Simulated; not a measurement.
Eu(fmdH)3 (C3H9EuN6), 19 atoms. Hardware: 4 threads of Intel Xeon on a shared host.

In the def2 sets Eu takes a core potential; there is no spin–orbit coupling. Correlated methods freeze 13 core orbitals; core or outer-core shells of Eu are correlated, in sets that lack core-valence functions. With an open 4f shell the SCF may have ended on a state above the lowest.

How many basis functions does each of these runs have, and roughly what does it cost? PBE-D4/def2-TZVP, charge -1 octet at the geometry of the charge 0 septet, energy, from earlier orbitals; PBE-D4/def2-SVP, charge 0 septet, energy, from earlier orbitals; PBE-D4/def2-TZVP, charge 0 septet, energy, from earlier orbitals; B2PLYP/def2-TZVP, charge -1 sextet at the geometry of the charge 0 septet, energy, from earlier orbitals; PBE-D4/def2-TZVP, charge -1 sextet at the geometry of the charge 0 septet, energy, from earlier orbitals; HF/def2-TZVP, charge 0 septet, energy, from earlier orbitals; PBE-D4/def2-SVP, charge 0 septet, relaxation, 13 steps; PBE0-D4/def2-TZVP, charge -1 sextet at the geometry of the charge 0 septet, energy; r2SCAN-D4/def2-TZVP, charge 0 septet, energy and forces, from earlier orbitals; B2PLYP/def2-TZVP, charge -1 octet at the geometry of the charge 0 septet, energy, from earlier orbitals; PBE0-D4/def2-TZVP, charge -1 octet at the geometry of the charge 0 septet, energy, from earlier orbitals; MP2/def2-SVP, charge 0 septet, energy, from earlier orbitals.

Other jobs shared the machine, so times can vary by a factor of up to 3.

```
                                                                                                     run  functions  fitting or Cholesky vectors  wall time  peak host memory (GiB)
                                         PBE-D4/def2-SVP, charge 0 septet, energy, from earlier orbitals        248                         2724       18 s                    0.64
 PBE-D4/def2-TZVP, charge -1 octet at the geometry of the charge 0 septet, energy, from earlier orbitals        425                         2657       24 s                     1.3
                                        PBE-D4/def2-TZVP, charge 0 septet, energy, from earlier orbitals        425                         2657       25 s                     1.3
PBE0-D4/def2-TZVP, charge -1 octet at the geometry of the charge 0 septet, energy, from earlier orbitals        425                         2992       48 s                     2.9
 B2PLYP/def2-TZVP, charge -1 octet at the geometry of the charge 0 septet, energy, from earlier orbitals        425                         2992       62 s                     2.9
PBE-D4/def2-TZVP, charge -1 sextet at the geometry of the charge 0 septet, energy, from earlier orbitals        425                         2657       79 s                       3
                                            MP2/def2-SVP, charge 0 septet, energy, from earlier orbitals        248                         2426    2.2 min                     1.6
                                                  PBE-D4/def2-SVP, charge 0 septet, relaxation, 13 steps        248                         2724    2.3 min                     0.6
                          r2SCAN-D4/def2-TZVP, charge 0 septet, energy and forces, from earlier orbitals        425                         2657    3.1 min                     3.2
                                            HF/def2-TZVP, charge 0 septet, energy, from earlier orbitals        425                         2992    6.1 min                     3.3
                      PBE0-D4/def2-TZVP, charge -1 sextet at the geometry of the charge 0 septet, energy        425                         2992    6.3 min                     3.8
B2PLYP/def2-TZVP, charge -1 sextet at the geometry of the charge 0 septet, energy, from earlier orbitals        425                         2992    8.8 min                     3.8
```
